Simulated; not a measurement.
Correlation energies from several functionals, in hartree. Species: Md89+ [Ne] 3s2; Ba2+ [Xe]; Hg [Hg]; In3+ [Kr] 4d10. Method: non-relativistic Kohn-Sham, PBE, spin-polarised, spherical densities, point nucleus; computed with a radial shooting solver on a logarithmic mesh with Libxc functionals. Every spin shell is full or empty, so the densities are truly spherical. Functionals are evaluated on that one density, not self-consistently.

| functional | Md89+ | Ba2+ | Hg | In3+ |
|---|---|---|---|---|
| PW92 | -1.7541 | -5.2977 | -8.3220 | -4.5284 |
| VWN5 | -1.7581 | -5.3202 | -8.3557 | -4.5485 |
| PZ | -1.7628 | -5.2984 | -8.3288 | -4.5263 |
| Wigner | -0.67170 | -2.9011 | -4.3261 | -2.4850 |
| PBE | -0.51419 | -2.9769 | -4.9026 | -2.5213 |
| PBEsol | -0.62524 | -3.3623 | -5.4878 | -2.8480 |
| P86 | -1.1920 | -3.3760 | -5.5101 | -2.8488 |
| PW91 | -0.67471 | -3.2157 | -5.2576 | -2.7256 |
| AM05 | -1.5857 | -4.9445 | -7.8407 | -4.2215 |
| r2SCAN | -0.54690 | -2.9846 | -4.9599 | -2.5108 |
| B95 | -0.96294 | -3.6574 | -6.0735 | -3.0798 |
| Tao-Mo | -0.47769 | -2.8800 | -4.7931 | -2.4362 |

Timing: 4 timed runs behind this took 0.15 to 0.43 s of wall time each, on one thread (processor not recorded).
